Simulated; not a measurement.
All-electron atom: Ds in [Rn] 5f14 6d9 7s1 (a chosen configuration; the ground configuration is not known).

Calculated with a radial shooting solver on a logarithmic mesh with Libxc functionals: Dirac Kohn-Sham, PBE, spin-unpolarised, spherical densities, point nucleus; open shells fill j = l - 1/2 first.

Energy parts (hartree):
| part | energy |
|---|---|
| total | -45194.6516 |
| kinetic | 64582.7252 |
| electron-nucleus | -125298.8097 |
| Hartree | 16201.5923 |
| exchange-correlation | -680.1593 |

Orbitals (lengths in bohr, moments of r in powers of bohr):
| orbital | occ. | eigenvalue (hartree) | <r^4> |
|---|---|---|---|
| 1s1/2 | 2 | -6743.068 | 6.850e-08 |
| 2s1/2 | 2 | -1357.925 | 8.340e-06 |
| 2p1/2 | 2 | -1314.237 | 4.460e-06 |
| 2p3/2 | 4 | -952.8698 | 0.00001275 |
| 3s1/2 | 2 | -361.4077 | 0.0003011 |
| 3p1/2 | 2 | -342.0981 | 0.0002469 |
| 3p3/2 | 4 | -255.0451 | 0.0005263 |
| 3d3/2 | 4 | -227.7916 | 0.0003178 |
| 3d5/2 | 6 | -212.6657 | 0.0003855 |
| 4s1/2 | 2 | -101.8682 | 0.005695 |
| 4p1/2 | 2 | -92.85158 | 0.005568 |
| 4p3/2 | 4 | -68.24082 | 0.01069 |
| 4d3/2 | 4 | -55.06686 | 0.01021 |
| 4d5/2 | 6 | -51.04006 | 0.01195 |
| 4f5/2 | 6 | -33.72986 | 0.009964 |
| 4f7/2 | 8 | -32.55477 | 0.01073 |
| 5s1/2 | 2 | -25.71078 | 0.08426 |
| 5p1/2 | 2 | -21.80886 | 0.09373 |
| 5p3/2 | 4 | -14.88336 | 0.1800 |
| 5d3/2 | 4 | -9.44232 | 0.2445 |
| 5d5/2 | 6 | -8.45798 | 0.2900 |
| 6s1/2 | 2 | -4.34292 | 1.581 |
| 6p1/2 | 2 | -3.00642 | 2.222 |
| 5f5/2 | 6 | -2.11701 | 0.7257 |
| 5f7/2 | 8 | -1.92044 | 0.8090 |
| 6p3/2 | 4 | -1.65842 | 5.354 |
| 7s1/2 | 1 | -0.29838 | 102.1 |
| 6d3/2 | 4 | -0.26382 | 30.68 |
| 6d5/2 | 5 | -0.17596 | 50.58 |

The highest occupied level is 6d5/2 at -4.788 eV. The density falls to 0.001 e/bohr^3 at r = 4.45 bohr.

Time and hardware: the calculation behind this took 0.32 s of wall time on one thread (processor not recorded).
